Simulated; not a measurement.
Species: Re2+. Configuration: [Xe] 4f14 5d5 (the NIST ground configuration). All-electron calculation, non-relativistic Kohn-Sham, PBE, spin-polarised, spherical densities, point nucleus; open shells are filled with parallel spins first (spin-orbit coupling, left out, can overturn this in heavy ions); relativity is left out, which matters for an element this heavy. Program: a radial shooting solver on a logarithmic mesh with Libxc functionals.

Normalised radial functions P(r) = r R(r), r in bohr:

r           5d up  5d down
0.003284   0.0001   0.0001
0.005058   0.0003   0.0003
0.007791   0.0011   0.0011
0.012      0.0036   0.0036
0.01849    0.0112   0.0112
0.0287     0.0327   0.0328
0.04421    0.0822   0.0825
0.0681     0.1688   0.1695
0.1049     0.2472   0.2481
0.1616     0.1716   0.1720
0.2509    -0.1532  -0.1541
0.3865    -0.3784  -0.3792
0.5953    -0.0534  -0.0503
0.9169     0.5636   0.5671
1.412      0.8320   0.8212
2.193      0.5929   0.5915
3.378      0.2253   0.2398
5.203      0.0373   0.0446

5d up: eigenvalue -23.343 eV, 2 radial nodes at r = 0.210, 0.619 bohr, <r> = 1.73 bohr, 90 % of the charge inside 2.66 bohr. 5d down (empty): eigenvalue -19.807 eV, 2 radial nodes at r = 0.209, 0.617 bohr, <r> = 1.76 bohr, 90 % of the charge inside 2.72 bohr.

Time and hardware: the run behind this took 0.23 s of wall time on one thread (processor not recorded).
